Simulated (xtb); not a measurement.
C$_{3}$H$_{6}$AuN, charge -1, doublet, geometry from GFN2-xTB (such geometries of metal compounds can be far from the true shape) (the multiplicity is a formal guess).

The xtb input:
```
$ xtb mol.xyz --gfn 2 --chrg -1 --uhf 1 --etemp 1000 --json

# file mol.xyz
11

Au     0.34171143     0.05507365    -0.33703847
C      1.69981826     0.54047931    -1.83234399
H      2.59589301    -0.09487127    -1.83550291
H      2.08123020     1.56807971    -1.76832366
H      1.28739199     0.45357164    -2.84633168
C     -2.61680380    -0.72151647     2.75728783
N     -1.91917145     0.00814549     1.70604424
C     -0.92838272    -0.42548863     1.07705401
H     -2.58700067    -0.13211063     3.68165130
H     -2.19777157    -1.72115018     2.96929065
H     -3.66853661    -0.84220084     2.47095867
```

Task: What partial charges in atom order does GFN2-xTB in xtb give?

Result: Au1 -0.07, C2 -0.19, H3 -0.08, H4 -0.08, H5 -0.08, C6 0.01, N7 -0.28, C8 -0.18, H9 -0.01, H10 -0.02, H11 -0.01

Task: What total energy (a free energy at this electronic temperature) does GFN2-xTB give?

Result: -16.338491 Ha
